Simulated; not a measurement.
Consider the formal exchange of groups at the Sb–N bond: `C=C=[N][SbH2]` + `CO[SiH](N)F` → `N[SiH](F)[O][SbH2]` + `C=C=NC`.

Isolated molecules relaxed with PBE0-D4/def2-TZVP; ΔE leaves out vibrations. CBS: MP2 limit from def2 TZ/QZ plus the TZ coupled-cluster correction, frozen cores. Functionals use def2-TZVPP. Elements past krypton have def2 core potentials. For Sb outer-core shells are correlated without core-valence functions, which leaves a few kJ/mol of doubt a bond. One conformer a species, not always the lowest.

```
       level  ΔE (kcal/mol)
      B2PLYP           -8.8
MP2/def2-SVP           -9.1
```

Q: What does CCSD(T)/CBS give? (Best estimate.)

A: the program gave: -9.9 kcal/mol. The listed levels differ from it by 1.1, 0.8 kcal/mol.

Largest T1 diagnostic among the species: 0.015.

Leaving LDA and LC-ωPBE aside and taking each functional with its dispersion term where it has one, the values, not all of them listed here, spread over 1.4 kcal/mol, from B97M-V to PBE-QIDH. In def2-TZVPP, CCSD(T) changes the Hartree–Fock value by −1.4 kcal/mol (the triples alone add −0.1 kcal/mol) and MP2 changes it by −1.0 kcal/mol.

CCSD(T)/CBS has its own doubt, a few kJ/mol and more with outer-core shells, so smaller differences from it don't rank the levels.

Wall times of runs on species here (8 to 11 atoms): PBE0-D4/def2-TZVPP single point (4 runs), 1.5 to 3.9 s each; PBE0-D4/def2-TZVP vibrational analysis (4 runs), 80 s to 3.2 min each. They ran on 2 to 4 threads of various Arm Neoverse and Intel Xeon processors (where recorded). Some hosts were shared, so the times are rough. The program was a development build.
